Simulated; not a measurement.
The seaborgium ion Sg3+, configuration [Rn] 5f14 6d3 (the NIST ground configuration).

Method: Dirac Kohn-Sham, PBE, spin-unpolarised, spherical densities, point nucleus; open shells fill j = l - 1/2 first; computed with a radial shooting solver on a logarithmic mesh with Libxc functionals.

Energy parts (hartree):
part                        energy
total                  -40826.4598
kinetic                 55850.5971
electron-nucleus      -110757.9311
Hartree                 14710.4619
exchange-correlation     -629.5877

Orbitals (lengths in bohr, moments of r in powers of bohr):
\begin{tabular}{lrrrr}
orbital & occ. & eigenvalue (hartree) & <r> & small-component weight \\ \hline
1s1/2 & 2 & -6099.205 & 0.01081 & 1.81e-01 \\
2s1/2 & 2 & -1207.685 & 0.04451 & 4.39e-02 \\
2p1/2 & 2 & -1168.202 & 0.03519 & 4.41e-02 \\
2p3/2 & 4 & -874.3372 & 0.04757 & 3.45e-02 \\
3s1/2 & 2 & -318.8100 & 0.1172 & 1.53e-02 \\
3p1/2 & 2 & -301.1816 & 0.1092 & 1.53e-02 \\
3p3/2 & 4 & -230.9948 & 0.1313 & 1.25e-02 \\
3d3/2 & 4 & -205.3380 & 0.1122 & 1.24e-02 \\
3d5/2 & 6 & -192.5967 & 0.1184 & 1.17e-02 \\
4s1/2 & 2 & -88.64441 & 0.2521 & 5.86e-03 \\
4p1/2 & 2 & -80.45032 & 0.2487 & 5.75e-03 \\
4p3/2 & 4 & -60.90533 & 0.2898 & 4.66e-03 \\
4d3/2 & 4 & -48.64287 & 0.2821 & 4.44e-03 \\
4d5/2 & 6 & -45.32583 & 0.2934 & 4.20e-03 \\
4f5/2 & 6 & -29.18241 & 0.2738 & 3.85e-03 \\
4f7/2 & 8 & -28.23068 & 0.2791 & 3.76e-03 \\
5s1/2 & 2 & -22.24137 & 0.5054 & 2.13e-03 \\
5p1/2 & 2 & -18.76259 & 0.5179 & 2.01e-03 \\
5p3/2 & 4 & -13.43661 & 0.6019 & 1.58e-03 \\
5d3/2 & 4 & -8.51309 & 0.6470 & 1.35e-03 \\
5d5/2 & 6 & -7.74256 & 0.6741 & 1.26e-03 \\
5f5/2 & 6 & -2.14405 & 0.8517 & 8.01e-04 \\
5f7/2 & 8 & -2.00801 & 0.8753 & 7.64e-04 \\
6s1/2 & 2 & -4.32241 & 1.080 & 5.59e-04 \\
6p1/2 & 2 & -3.20489 & 1.179 & 4.65e-04 \\
6p3/2 & 4 & -2.27248 & 1.429 & 3.15e-04 \\
6d3/2 & 3 & -1.09325 & 1.934 & 1.64e-04 \\
6d5/2 & 0 & -1.02504 & 2.041 & 1.46e-04 \\
7s1/2 & 0 & -1.08762 & 2.568 & 1.01e-04 \\
7p1/2 & 0 & -0.83772 & 2.965 & 7.64e-05 \\
7p3/2 & 0 & -0.70185 & 3.456 & 5.94e-05 \\
\end{tabular}

The highest occupied level is 6d3/2 at -29.749 eV. For comparison, the ionisation energy in NIST's Atomic Spectra Database is 35.5 eV (semi-empirical). In exact Kohn-Sham theory the highest level is minus the ionisation energy, but local and semilocal functionals leave it too shallow, through self-interaction and a potential that decays too fast; potentials with the right tail come closer.

Beside tabulated values, note that spin-unpolarised runs miss the spin-polarisation part of the exchange energy of open shells.

The run behind this needed 0.32 s (wall time) on one thread (processor not recorded).
